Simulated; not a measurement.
`CCB(S)O[SiH3]` + H₂S → `[SiH3]OB(S)S` + ethane  (ligand exchange at a B–C bond)

Program: an electronic-structure code. Geometries: PBE0-D4/def2-TZVP. ΔE: electronic, gas phase. CCSD(T)/CBS adds triple-zeta CCSD(T) − MP2 to the extrapolated MP2 energy (def2 sets, frozen cores). This one scheme is used for every species. Functionals use def2-TZVPP. B3LYP here is the variant with VWN-RPA as its local correlation; programs differ in this. One conformer a species, not always the lowest.

Problem. Is it downhill or uphill in electronic energy at CCSD(T)/CBS, and by how much? (Best estimate.)

Solution. Computed: Downhill: ΔE = -14.6 kcal/mol.

Problem. What do these levels give: PBE-D4, B3LYP-D4, B2PLYP, PBE, PBE0, B3LYP, MP2/def2-TZVPP, SCS-MP2/def2-TZVPP, CCSD/def2-TZVPP, HF/def2-QZVPP, SCS-MP2/def2-QZVPP, CCSD/CBS(def2)? (Best estimate.)

Solution. Computed: PBE-D4 -16.0, B3LYP-D4 -15.4, B2PLYP -15.8, PBE -16.5, PBE0 -16.0, B3LYP -15.9, MP2/def2-TZVPP -15.6, SCS-MP2/def2-TZVPP -15.3, CCSD/def2-TZVPP -14.1, HF/def2-QZVPP -14.8, SCS-MP2/def2-QZVPP -15.3, CCSD/CBS(def2) -14.2 kcal/mol.

Largest T1 diagnostic among the species: 0.013.

Wall times of runs on species here: CCSD(T)/def2-QZVPP single point (2 runs), 8 s to 4.8 min each. They ran on 2 threads (processor not recorded). Development build of the program.
